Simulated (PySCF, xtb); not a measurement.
Al(H)(F)2(SH2) (AlF₂H₃S), SMILES S.[AlH]([F])[F] (of its parts, which are bonded in the computed structure), neutral, multiplicity 1.

Harmonic wavenumbers (cm⁻¹) from GFN2-xTB (xtb) at its own minimum, in rising order: 59, 128, 163, 189, 242, 368, 387, 542, 602, 681, 823, 1122, 2029, 2393, 2418.

Problem. What does TPSSh-D3(BJ)/def2-SVP (PySCF) give at its own minimum? (Estimate from the structure and the level; the computed values follow.)

Solution. 92, 121, 153, 246, 251, 423, 444, 583, 671, 758, 900, 1193, 2019, 2678, 2699. Paired by order, the mean absolute difference is 76 cm⁻¹ and the zero-point energies are 17.4 and 18.9 kcal/mol.
